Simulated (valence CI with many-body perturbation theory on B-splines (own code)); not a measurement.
E1 transitions of No²⁰⁺

Calculated by configuration interaction combined with many-body perturbation theory (CI+MBPT): four valence electrons over a frozen Dirac-Fock core [Xe] 4f14 5d10, a basis of 8 s, 8 p, 9 d, 9 f, 6 g, 3 h, 2 i functions for each j, with the one-electron correlation potential Σ1, the two-electron term Σ2, the three-electron term Σ3, Breit, model QED; selected CI, second order for the rest, scaled by the run's own slope (own B-spline code, finite nucleus).

No measured levels were compared; by estimate terms of the open shell hold to a few per cent of their energy, and close levels can change places; configurations with another count of f electrons can be misplaced by thousands of cm⁻¹. Core correlation moves these levels by up to 16000 cm⁻¹, and in measured spectra 5 to 20 % of such shifts remained as error; rates that hang on mixing are uncertain with them.

Lines 101 to 150 of 204 in falling wavelength, among levels below 28.802 eV, chosen from the strongest by gf and those to the six lowest levels. Wavelengths and rates use the calculated energies, so an error of 2000 cm⁻¹ moves a line at 63.62 nm by 1.3 % and its rate by three times that or more. Electric multipoles are in the length gauge, E1 and E2 with the static RPA response of the core. Weak lines are less certain than strong ones. Lines between different terms over intervals too small for the method are left out, as are lines whose strength nearly cancels. Where a level lies close to another of its J and parity, the split of strength between their lines is uncertain. The highest levels of a list are the least certain.

Levels are named by their leading jj configuration (3d3/2^4 stands for four electrons in 3d with j = 3/2), which in mixed levels can hold well under half, so a name can repeat and another be missing. Letters in brackets count levels of one name in rising energy.

| λ vac (nm) | Upper | Lower | A (s⁻¹) | S (a.u.) |
| --- | --- | --- | --- | --- |
| 63.62 | (5f5/2^2 5f7/2 6s) J=3 [b] | (5f5/2 5f7/2 6s^2) J=3 | 2.43e+06 | 2.16e-03 |
| 63.51 | (5f5/2^2 5f7/2 6s) J=3 [b] | (5f5/2 5f7/2 6s^2) J=4 | 8.87e+04 | 7.85e-05 |
| 63.48 | (5f5/2^2 5f7/2 6s) J=7 [c] | (5f5/2 5f7/2 6s^2) J=6 | 3.53e+05 | 6.68e-04 |
| 63.43 | (5f5/2^3 6s) J=2 [b] | (5f5/2^2 6s^2) J=2 | 2.41e+03 | 1.52e-06 |
| 63.22 | (5f5/2 5f7/2^2 6s) J=2 [a] | (5f5/2 5f7/2 6s^2) J=1 | 6.65e+06 | 4.15e-03 |
| 63.05 | (5f5/2^2 5f7/2 6s) J=4 [b] | (5f5/2 5f7/2 6s^2) J=5 | 1.56e+05 | 1.74e-04 |
| 63.01 | (5f5/2^2 5f7/2 6s) J=1 [b] | (5f5/2^2 6s^2) J=0 | 9.41e+05 | 3.49e-04 |
| 62.87 | (5f5/2 5f7/2^2 6s) J=3 [b] | (5f7/2^2 6s^2) J=4 | 2.58e+05 | 2.22e-04 |
| 62.83 | (5f5/2^2 5f7/2 6s) J=5 [d] | (5f5/2 5f7/2 6s^2) J=6 | 2.92e+06 | 3.93e-03 |
| 62.50 | (5f5/2^2 5f7/2 6s) J=6 [b] | (5f5/2 5f7/2 6s^2) J=5 | 8.38e+05 | 1.31e-03 |
| 62.30 | (5f5/2 5f7/2^2 6s) J=5 [c] | (5f7/2^2 6s^2) J=4 | 2.29e+05 | 3.01e-04 |
| 62.28 | (5f5/2 5f7/2^2 6s) J=7 [b] | (5f7/2^2 6s^2) J=6 | 2.86e+06 | 5.11e-03 |
| 62.03 | (5f5/2^2 5f7/2 6s) J=3 [c] | (5f5/2 5f7/2 6s^2) J=3 | 5.98e+04 | 4.93e-05 |
| 61.93 | (5f5/2^2 5f7/2 6s) J=3 [c] | (5f5/2 5f7/2 6s^2) J=4 | 4.53e+05 | 3.72e-04 |
| 61.61 | (5f5/2^2 5f7/2 6s) J=4 [c] | (5f5/2 5f7/2 6s^2) J=5 | 1.05e+03 | 1.09e-06 |
| 61.56 | (5f5/2^3 6s) J=3 | (5f5/2^2 6s^2) J=2 | 1.19e+06 | 9.59e-04 |
| 61.39 | (5f5/2^2 5f7/2 6s) J=5 [c] | (5f5/2 5f7/2 6s^2) J=4 | 5.25e+04 | 6.59e-05 |
| 61.27 | (5f5/2 5f7/2^2 6s) J=0 | (5f5/2 5f7/2 6s^2) J=1 | 4.44e+06 | 5.04e-04 |
| 60.78 | (5f5/2^2 5f7/2 6s) J=2 [c] | (5f5/2 5f7/2 6s^2) J=3 | 3.26e+06 | 1.81e-03 |
| 60.49 | (5f5/2 5f7/2^2 6s) J=3 [a] | (5f5/2 5f7/2 6s^2) J=2 | 5.99e+05 | 4.58e-04 |
| 60.05 | (5f5/2^2 5f7/2 6s) J=1 [c] | (5f5/2^2 6s^2) J=0 | 1.65e+06 | 5.29e-04 |
| 59.75 | (5f5/2^2 5f7/2 6s) J=2 [a] | (5f5/2^2 6s^2) J=2 | 4.97e+05 | 2.62e-04 |
| 59.26 | (5f5/2^2 5f7/2 6s) J=3 [a] | (5f5/2^2 6s^2) J=2 | 1.40e+06 | 1.01e-03 |
| 59.06 | (5f5/2 5f7/2^2 6s) J=2 [b] | (5f5/2 5f7/2 6s^2) J=1 | 2.63e+05 | 1.34e-04 |
| 59.03 | (5f5/2^2 5f7/2 6s) J=5 [c] | (5f5/2 5f7/2 6s^2) J=5 | 3.21e+06 | 3.58e-03 |
| 58.76 | (5f5/2^2 5f7/2 6s) J=5 [a] | (5f5/2^2 6s^2) J=4 | 7.05e+04 | 7.76e-05 |
| 58.65 | (5f5/2 5f7/2^2 6s) J=1 [a] | (5f5/2 5f7/2 6s^2) J=2 | 1.85e+06 | 5.54e-04 |
| 58.65 | (5f5/2^2 5f7/2 6s) J=6 [c] | (5f5/2 5f7/2 6s^2) J=5 | 3.19e+06 | 4.13e-03 |
| 58.55 | (5f5/2 5f7/2^2 6s) J=1 [b] | (5f5/2 5f7/2 6s^2) J=1 | 3.11e+05 | 9.25e-05 |
| 58.53 | (5f5/2^2 5f7/2 6s) J=3 [d] | (5f5/2 5f7/2 6s^2) J=3 | 3.49e+05 | 2.42e-04 |
| 58.44 | (5f5/2^2 5f7/2 6s) J=3 [d] | (5f5/2 5f7/2 6s^2) J=4 | 1.60e+05 | 1.11e-04 |
| 58.23 | (5f5/2^2 5f7/2 6s) J=5 [d] | (5f5/2 5f7/2 6s^2) J=4 | 1.79e+05 | 1.91e-04 |
| 57.68 | (5f5/2^3 6s) J=3 | (5f5/2^2 6s^2) J=4 | 1.48e+03 | 9.82e-07 |
| 57.62 | (5f5/2^2 5f7/2 6s) J=2 [d] | (5f5/2 5f7/2 6s^2) J=3 | 3.78e+05 | 1.78e-04 |
| 57.48 | (5f5/2 5f7/2^2 6s) J=3 [b] | (5f5/2 5f7/2 6s^2) J=2 | 4.21e+05 | 2.76e-04 |
| 57.20 | (5f5/2 5f7/2^2 6s) J=5 [b] | (5f5/2 5f7/2 6s^2) J=6 | 4.26e+05 | 4.33e-04 |
| 57.06 | (5f5/2 5f7/2^2 6s) J=5 [a] | (5f5/2 5f7/2 6s^2) J=4 | 7.04e+04 | 7.10e-05 |
| 56.60 | (5f5/2^2 5f7/2 6s) J=4 [d] | (5f5/2 5f7/2 6s^2) J=3 | 1.74e+06 | 1.40e-03 |
| 56.52 | (5f5/2^2 5f7/2 6s) J=4 [d] | (5f5/2 5f7/2 6s^2) J=4 | 1.51e+04 | 1.21e-05 |
| 56.51 | (5f5/2 5f7/2^2 6s) J=6 [c] | (5f5/2 5f7/2 6s^2) J=6 | 1.08e+06 | 1.25e-03 |
| 56.34 | (5f5/2 5f7/2^2 6s) J=2 [b] | (5f5/2 5f7/2 6s^2) J=2 | 5.34e+06 | 2.36e-03 |
| 56.31 | (5f5/2^2 5f7/2 6s) J=4 [a] | (5f5/2^2 6s^2) J=4 | 5.74e+05 | 4.55e-04 |
| 56.28 | (5f5/2 5f7/2^2 6s) J=4 [a] | (5f5/2 5f7/2 6s^2) J=3 | 1.17e+06 | 9.25e-04 |
| 56.19 | (5f5/2 5f7/2^2 6s) J=4 [a] | (5f5/2 5f7/2 6s^2) J=4 | 4.78e+05 | 3.77e-04 |
| 56.11 | (5f5/2^2 5f7/2 6s) J=1 [a] | (5f5/2^2 6s^2) J=2 | 4.51e+06 | 1.18e-03 |
| 56.10 | (5f5/2^2 5f7/2 6s) J=5 [d] | (5f5/2 5f7/2 6s^2) J=5 | 8.19e+05 | 7.85e-04 |
| 55.87 | (5f5/2 5f7/2^2 6s) J=1 [b] | (5f5/2 5f7/2 6s^2) J=2 | 2.09e+06 | 5.39e-04 |
| 55.65 | (5f5/2^2 5f7/2 6s) J=3 [a] | (5f5/2^2 6s^2) J=4 | 2.54e+03 | 1.51e-06 |
| 55.65 | (5f5/2^2 5f7/2 6s) J=2 [b] | (5f5/2^2 6s^2) J=2 | 5.50e+06 | 2.34e-03 |
| 55.57 | (5f5/2 5f7/2^2 6s) J=6 [a] | (5f5/2 5f7/2 6s^2) J=5 | 7.68e+04 | 8.45e-05 |

Cost: the run behind this needed 7.6 min of wall time on one thread of Intel Xeon at 2.3 GHz. The host was shared with other jobs, which can slow a run.
